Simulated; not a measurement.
`C=C(F)[CH2][InH2]` + H₂Se → `[SeH][InH2]` + `C=C(C)F` at 298.15 K and 1 bar (ligand exchange at the In–C bond).

Gas-phase electronic energies from the program, PBE0-D4/def2-TZVP geometries. CCSD(T)/CBS is the MP2 limit (def2-TZVPP, def2-QZVPP) plus CCSD(T) − MP2 in def2-TZVPP, frozen cores. def2 core potentials past Kr. For In, Se outer-core shells are correlated without core-valence functions, which leaves a few kJ/mol of doubt a bond. Scalar relativity is left out up to krypton. Each species was taken in one conformer, which may not be the lowest.

```
            species  CCSD(T)/CBS energy (Eh)  H − E (kJ/mol)  S (J/(mol·K))
`C=C(F)[CH2][InH2]`               -407.31698           213.9          370.0
               H₂Se              -2401.89790            45.8          219.1
      `[SeH][InH2]`              -2592.33228            67.0          303.5
          `C=C(C)F`               -216.93493           204.2          283.2
```

H − E and S are ideal-gas, rigid-rotor, harmonic terms from PBE0-D4/def2-TZVP, for one conformer and one mirror image of each species. 1 Eh = 2625.50 kJ/mol, R = 8.31446 J/(mol·K).

Problem. By hand: ΔE, ΔH, ΔS and ΔG.

Solution. ΔE = (-2592.33228) + (-216.93493) − (-407.31698) − (-2401.89790) = -0.05233 Eh = -137.4 kJ/mol. Δ(H − E) = 67.0 + 204.2 − 213.9 − 45.8 = 11.5, so ΔH = -125.9 kJ/mol. ΔS = 303.5 + 283.2 − 370.0 − 219.1 = -2.4 J/(mol·K). ΔG = -125.9 − 298.15 × (-2.4)/1000 = -125.2 kJ/mol.

Problem. By hand: the equilibrium constant, and the temperature at which ΔG would vanish if ΔH and ΔS stayed fixed.

Solution. log₁₀ K = −ΔG/(RT ln 10) = 21.9. ΔG = 0 at ΔH/ΔS = 52458 K, far beyond where these terms or the molecules hold.

The number of gas molecules stays the same, so ΔS is small and ΔH decides. A doubt of 5 kJ/mol in ΔE shifts log₁₀ K by 0.9 here. Other conformers and mirror images would add mixing entropy, several J/(mol·K) or more a flexible species. Modes under 60 cm⁻¹, often nearly free rotors, make the harmonic entropy too high. These are equilibria of isolated gas molecules and say nothing of rates. Largest T1 diagnostic: 0.013 (customary marks: 0.02 for closed shells, 0.045 for open ones).

Wall times of runs on species here (3 to 11 atoms): PBE0-D4/def2-TZVPP single point (4 runs), 0.56 to 2.9 s each on 2 to 4 threads; PBE0-D4/def2-TZVP relaxation (4 runs), 3.7 to 68 s each on 2 to 4 threads; MP2/def2-QZVPP single point (2 runs), 9.5 to 23 s each on 4 threads; PBE0-D4/def2-TZVP vibrational analysis (4 runs), 4.5 s to 2.8 min each on 2 to 4 threads. They ran on various AMD EPYC and Arm Neoverse processors (where recorded). Some hosts were shared, so the times are rough. The program was a development build.
